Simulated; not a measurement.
Reaction (ligand exchange at the Si–S bond): `C=N[SiH2]S` + HBr → `C=N[SiH2]Br` + H₂S

Program: an electronic-structure code. Geometries: PBE0-D4/def2-TZVP. ΔE: electronic, gas phase. CCSD(T)/CBS is the MP2 limit (def2-TZVPP, def2-QZVPP) plus CCSD(T) − MP2 in def2-TZVPP, frozen cores. This one scheme is used for every species. Functionals use def2-TZVPP. B3LYP here is the variant with VWN-RPA as its local correlation; programs differ in this. For Br outer-core shells are correlated without core-valence functions, which leaves a few kJ/mol of doubt a bond. Scalar relativity is left out up to krypton. Each species was taken in one conformer, which may not be the lowest.

Task: Is it downhill or uphill in electronic energy at CCSD(T)/CBS, and by how much? (Estimate.)

Result: Computed: Downhill: ΔE = -8.6 kcal/mol.

Task: What do these levels give: PBE-D4, BLYP-D4, PBE0-D4, B3LYP-D4, PBE0, CAM-B3LYP? (Best estimate.)

Result: the program gave: PBE-D4 -7.0, BLYP-D4 -7.4, PBE0-D4 -7.7, B3LYP-D4 -8.0, PBE0 -7.8, CAM-B3LYP -8.3 kcal/mol.

Task: What do rigid-rotor, harmonic-oscillator terms from PBE0-D4/def2-TZVP frequencies (298.15 K, 1 bar) make of the CCSD(T)/CBS value? (Best estimate.)

Result: the program gave: ΔZPE = +0.5 kcal/mol, ΔH = -8.3 kcal/mol, ΔS = 7 J/(mol·K), ΔG = -8.7 kcal/mol.

Largest T1 diagnostic among the species: 0.013.

At CCSD(T), def2-SVP lies +1.2 kcal/mol from the extrapolated value and def2-TZVPP +0.6 kcal/mol. In def2-TZVPP, CCSD(T) changes the Hartree–Fock value by +2.4 kcal/mol (the triples alone add +0.4 kcal/mol) and MP2 changes it by +2.0 kcal/mol.

Wall times of runs on species here (2 to 9 atoms): BLYP-D4/def2-TZVPP single point (4 runs), 0.2 to 1.9 s each; CCSD(T)/def2-SVP single point (4 runs), 0.15 to 2.8 s each; PBE0-D4/def2-TZVP relaxation (4 runs), 0.6 to 29 s each; PBE0-D4/def2-TZVP vibrational analysis (4 runs), 2.9 s to 1.8 min each. They ran on 2 to 4 threads of various AMD EPYC, Arm Neoverse and Intel Xeon processors (where recorded). Some hosts were shared with other jobs. The program was a development build.
